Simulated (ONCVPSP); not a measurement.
## LDA (Perdew-Zunger) ONCV dataset for Th, scalar-relativistic all-electron reference.

ONCVPSP 4.0.1 input, shortened (lines: element, Z, core and valence counts, functional; n l f; lmax; l rc ep ncon nbas qcut; lloc lpopt rc5 dvloc0; l nproj debl; icmod fcfact rcfact), LDA (Perdew-Zunger), scalar-relativistic:

```
  Th 90.00   12    5        3      upf
    1    0    2.00
    2    0    2.00
    2    1    6.00
    3    0    2.00
    3    1    6.00
    3    2   10.00
    4    0    2.00
    4    1    6.00
    4    2   10.00
    4    3   14.00
    5    0    2.00
    5    1    6.00
    5    2   10.00
    6    0    2.00
    6    1    6.00
    6    2    2.00
    7    0    1.00
    3
    0    2.70    0.00    3    6    5.00
    1    2.45    0.00    4    7    4.90
    2    1.60    0.00    4    8    8.80
    3    2.85    0.33    3    7    3.50
    4    5    1.10    3.00
    0    3    2.70
    1    2    2.40
    2    3    1.50
    3    2    3.20
    3    3.25    1.10
```

In the f channel the program set the typed energies aside and used -0.368, 2.832 Ha.

- Cutoffs needed: 33 Ha and 37 Ha (the cutoffs (Ha) at which the residual kinetic energy of the hardest occupied pseudo-wave falls to 1 and 0.1 mHa per electron) The cutoffs count occupied waves only; projector 2 of the f channel, the hardest unoccupied one, needs 86 Ha at the loose tolerance.
- Ghost test: ghosts flagged at negative energy: s at -140.5 eV, p at -38.1 eV; GHOST(+) flagged for f at 527.4 eV; a true bound ghost makes a file unfit for plane-wave use
- Largest excitation error: +574 meV (all-electron minus pseudo) for 5d10 5f1 6s2 6p6 6d1 7s2, out of 4 test configurations
- rms error of d²Exc/dni dnj: 3.85 mHa without and 2.80 mHa with the model core

Time and hardware: the ONCVPSP run behind this took 8.3 s of wall time on one thread (processor not recorded).
